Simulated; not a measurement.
Reactions of C$_{3}$H$_{5}$F$_{3}$, SMILES `FCC(F)CF`.

Isolated molecules relaxed with PBE0-D4/def2-TZVP; ΔE leaves out vibrations. CCSD(T)/CBS adds triple-zeta CCSD(T) − MP2 to the extrapolated MP2 energy (def2 sets, frozen cores). This one scheme is used for every species, atoms too. DFT in def2-TZVPP. No spin–orbit coupling; open shells (•) take unrestricted orbitals. Spin–orbit coupling would lower the free atoms: a little for C, F. Elements past krypton have def2 core potentials. Bonds to Br, I are less sure, by a few kJ/mol each and by 10 to 20 or more in all where they break to atoms, as the def2 sets lack core-valence functions. Scalar relativity is left out up to krypton. One conformer a species, not always the lowest.

```csv
reaction,CCSD(T)/CBS(def2) (kJ/mol)
`FCC(F)CF` + difluoromethane → `FCC(CF)C(F)F` + H–F,?
`FCC(F)CF` + difluoromethane → `FCC(F)CC(F)F` + H–F,-79
`FCC(F)CF` → `FCC(F)F` + `[CH2]` (triplet),409
`FCC(F)CF` + HI → `FCC(F)I` + fluoromethane,21
`FCC(F)CF` + `OC(F)(F)F` → `FCOC(F)(F)F` + `FCCF`,35
`FCC(F)CF` + HBr → `FCC(F)Br` + fluoromethane,34
`FCC(F)CF` → `CC(F)(F)CF`,?
`FCC(F)CF` → `CC(F)C(F)F`,-48
`FCC(F)CF` → 3 C• + 3 F• + 5 H•,?
`FCC(F)CF` → `FCCF` + `[CH]F`,378
```

Q: Fill in the missing values. (Estimate.)

A: The calculation gave: `FCC(F)CF` + difluoromethane → `FCC(CF)C(F)F` + H–F: -69.1 kJ/mol; `FCC(F)CF` → `CC(F)(F)CF`: -57.0 kJ/mol; `FCC(F)CF` → 3 C• + 3 F• + 5 H•: +4306.5 kJ/mol.

Largest T1 diagnostic: 0.018, for `[CH]F`.

Wall times of runs on species here (2 to 14 atoms): PBE0-D4/def2-TZVPP single point (18 runs), 0.15 to 7.5 s each on 2 to 4 threads, plus one NVIDIA H100 GPU for 2 of the runs; PBE0-D4/def2-TZVP vibrational analysis (17 runs), 1.2 s to 3.9 min each on 2 to 4 threads, plus one NVIDIA H100 GPU for 2 of the runs. They ran on various AMD EPYC and Arm Neoverse processors (where recorded). Some hosts and some GPUs were shared, so the times are rough. The program was a development build.
